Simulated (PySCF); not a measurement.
**Correlation energy of Rn²⁺ (radon, charge +2)**

[Xe] 4f14 5d10 6s2 6p4, high-spin 3P determinant. All numbers are calculated (PySCF 2.14, a scalar-relativistic core potential, in cc-pVTZ-PP with ECP60MDF (5s4p3d1f, 39 functions)). Frozen: 5s2 5p6 5d10; 6 electrons correlated.

MP2 pair energies summed by pair of shells (mhartree):

```csv
pair,energy,share (%)
6p-6p,-36.00,48.0
6s-6p,-33.69,44.9
6s-6s,-5.37,7.2
```

Total MP2 correlation energy: -75.06 mhartree.

Same-spin part -17.07 and opposite-spin part -57.99 mhartree; SCS-MP2 scales them by 1/3 and 6/5 to -75.27 mhartree.

```tsv
level	correlation energy (mhartree)
CCSD	-89.43
(T)	-1.83
CCSD(T)	-91.26
```

Diagnostics: T1 = 0.0051, D1 = 0.0147, largest double amplitude 0.043.

Task: Is a single reference adequate?

Result: Yes, within this model without spin-orbit coupling: T1 lies below 0.03 and no double amplitude reaches 0.07.

Spin-orbit coupling is strong in this species, so the high-spin LS determinant is a model state.

Of two timed runs behind this, the shorter took 0.01 s of wall time and the longer 0.38 s, on one thread of Arm Neoverse V1. The hosts were shared with other jobs, which can slow a run. Work shared with other runs, such as the integrals, isn't counted.
